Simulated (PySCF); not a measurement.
# Telling isomers of C4H7F3O2Si apart by NMR

- structure optimised with GFN2-xTB
- shielding tensors at PBE0/pcSseg-1 (GIAO)
- code: PySCF 2.14.0 with density-fitted response routines
- in vacuum, single conformer, relativity neglected, averaged over atoms made equivalent by symmetry, fast rotation or ring inversion

Scale: ¹H (σ = 31.72 ppm), ¹³C (σ = 186.93 ppm) against TMS (reference shieldings calculated alike). Splittings of carbon signals by F and P are missing where no couplings were computed. Where no couplings were computed, multiplicities follow the n + 1 count of equivalent neighbours, and m marks all less simple cases (inequivalent or close neighbours, rings, F or P nearby). Shifts are as computed. Against solution values, carbons near 30 ppm lie about +3 ppm off and those near 130 ppm about +5 ppm. Of 1309 compounds with measured shifts, 239 miss one by over three times the rms of a fit or turn the order of signals round; such compounds aren't used in these exercises.

(1) Tabulate the signals of `C=CO[SiH2]OCC(F)(F)F`, `FC(F)(F)OC1(O[SiH3])CC1` and their relative energies.

(2) What is the quickest way to tell C=CO[SiH2]OCC(F)(F)F from FC(F)(F)OC1(O[SiH3])CC1?

Results:

(1) 
```json
{"SMILES": "C=CO[SiH2]OCC(F)(F)F", "carbon types": "1×C 1×CH 2×CH2", "δC": "155.2, 133.1, 95.6, 66.0", "δH": "6.58 (m, 1H), 5.15 (s, 2H), 4.43 (m, 2H), 4.38 (m, 1H), 4.20 (m, 1H)", "E rel. (kcal/mol)": "0.0"}
{"SMILES": "FC(F)(F)OC1(O[SiH3])CC1", "carbon types": "2×C 2×CH2", "δC": "132.1, 90.9, 16.4", "δH": "4.93 (s, 3H), 1.30 (m, 2H), 1.16 (m, 2H)", "E rel. (kcal/mol)": "24.0"}
```

Energies are electronic energies at PBE0/pcSseg-1 on these geometries, without zero-point or thermal terms, each for the one conformer computed, which needn't be the lowest.

(2) Count the carbon signals: 4 against 3. The first has an alkene carbon bearing oxygen (CH) at 155.2 ppm, the second a three-membered-ring carbon (CH2) at 16.4 ppm. Their most deshielded carbons lie at 155.2 and 132.1 ppm. In the proton spectra the most deshielded non-exchanging signals are 6.58 (m, 1H) and 4.93 (s, 3H).

Of two timed runs behind this (PBE0/pcSseg-1 NMR shielding; inputs of 17 atoms), the shorter took 40 s of wall time and the longer 51 s, on one thread of Arm Neoverse V1 (where recorded). Some hosts were shared, so the times are rough.
